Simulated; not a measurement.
The numbers below are computed, except where a source is named.
At+, configuration [Hg] 6p4. Code: a radial shooting solver on a logarithmic mesh with Libxc functionals. Model: scalar-relativistic Kohn-Sham, PBE, spin-polarised, spherical densities, point nucleus; open shells are filled with parallel spins first (spin-orbit coupling, left out, can overturn this in heavy ions); hard spherical wall at 3 bohr.

Radial electron density D(r) = 4 pi r^2 rho(r):

r (bohr)   D(r) (e/bohr)   spin D(r)
0.0006746          8.487  -0.0000296
0.0007729          10.33  -0.0000353
0.0008855          12.53  -0.0000418
0.001014           15.17  -0.0000490
0.001162           18.30  -0.0000566
0.001332           21.99  -0.0000640
0.001526           26.31  -0.0000705
0.001734           31.02  -0.0000744
0.001986           36.74  -0.0000737
0.002276           43.25  -0.0000642
0.002607           50.53  -0.0000398
0.002987           58.56  0.00000879
0.003422           67.22   0.0000958
0.003921           76.33    0.000242
0.004492           85.62    0.000479
0.005147           94.71    0.000850
0.005897           103.1     0.00142
0.006756           110.4     0.00227
0.00774            115.9     0.00352
0.008867           119.2     0.00532
0.01016            120.0     0.00785
0.01164            118.4      0.0113
0.01333            115.0      0.0159
0.01516            110.9      0.0213
0.01736            107.3      0.0283
0.01989            106.0      0.0362
0.02279            108.8      0.0443
0.02611            116.5      0.0515
0.02992            128.6      0.0558
0.03427            142.8      0.0554
0.03927            155.5      0.0484
0.04499            162.5      0.0346
0.05154            161.3      0.0164
0.05905            152.1   -0.000143
0.06765            139.3    -0.00663
0.07751            129.6     0.00465
0.0888             128.8      0.0349
0.1017             137.5      0.0737
0.1166             149.3       0.100
0.1325             154.2      0.0951
0.1518             145.6      0.0556
0.1739             124.3     0.00816
0.1992             101.5   -0.000938
0.2282             89.56      0.0557
0.2615             92.57       0.149
0.2996             102.3       0.200
0.3432             105.6       0.151
0.3932             94.93      0.0415
0.4505             74.17    -0.00643
0.5161             53.12       0.106
0.5913             39.14       0.335
0.6775             32.75       0.500
0.7762             29.77       0.435
0.8892             26.26       0.169
1.019              21.27     -0.0566
1.158              16.41      0.0206
1.327              12.46       0.502
1.52               10.04        1.22
1.741              8.369        1.80
1.995              6.436        1.86
2.286              3.825        1.28
2.619              1.210       0.432

D(r) has 4 maxima, at r = 0.00992, 0.0472, 0.131, 0.332 bohr, and minima at 0.0196, 0.0840, 0.236 bohr, inside which lie 1.87, 10.95, 29.99 electrons.

Cost: the run behind this took 0.43 s on one thread (processor not recorded).
